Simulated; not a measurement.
```yaml
crystal:
  periodic: [false, false, false]
  atoms:
    - {symbol: C, position_ang: [-0.009061, -1.264655, -0.773179]}
    - {symbol: B, position_ang: [-0.279762, -0.183614, 0.327106]}
    - {symbol: O, position_ang: [-1.077246, -0.415340, 1.398439]}
    - {symbol: Xx, position_ang: [0.328097, 1.293048, 0.331086]}
    - {symbol: N, position_ang: [0.075742, 2.154054, 1.230562]}
    - {symbol: S, position_ang: [1.416585, 1.823810, -0.958597]}
    - {symbol: H, position_ang: [-0.526013, -2.211239, -0.595287]}
    - {symbol: H, position_ang: [1.061866, -1.481863, -0.848493]}
    - {symbol: H, position_ang: [-0.315688, -0.899756, -1.759304]}
    - {symbol: H, position_ang: [-1.457109, -1.296812, 1.417684]}
    - {symbol: H, position_ang: [-0.556762, 1.747167, 1.920371]}
    - {symbol: H, position_ang: [1.416151, 0.679899, -1.656388]}
basis:
  gaussian: {orbitals: aug-cc-pVTZ, final_grid: {core_spheres: 20, valence_spheres: 16, degree: 47}}
hamiltonian: {xc: {name: wB97X-V}}
scf: {lower_state_search: off}
output: {forces: true}
```

```sh
$ dft run in.yaml --threads 4 --pin off --events-out ev --progress --plain --max-ram 10444MiB
```

It prints (some lines left out):

```
Error: YAML parse error: error: line 7 column 16: `Xx` is not an element symbol (H … Og, case-exact)
 --> <input>:7:16
5 |     - {symbol: B, position_ang: [-0.279762, -0.183614, 0.327106]}
6 |     - {symbol: O, position_ang: [-1.077246, -0.415340, 1.398439]}
7 |     - {symbol: Xx, position_ang: [0.328097, 1.293048, 0.331086]}
8 |     - {symbol: N, position_ang: [0.075742, 2.154054, 1.230562]}
9 |     - {symbol: S, position_ang: [1.416585, 1.823810, -0.958597]}
```

Question: Something in this input is off. What?

Answer: An element symbol is wrong. The program refused the input.
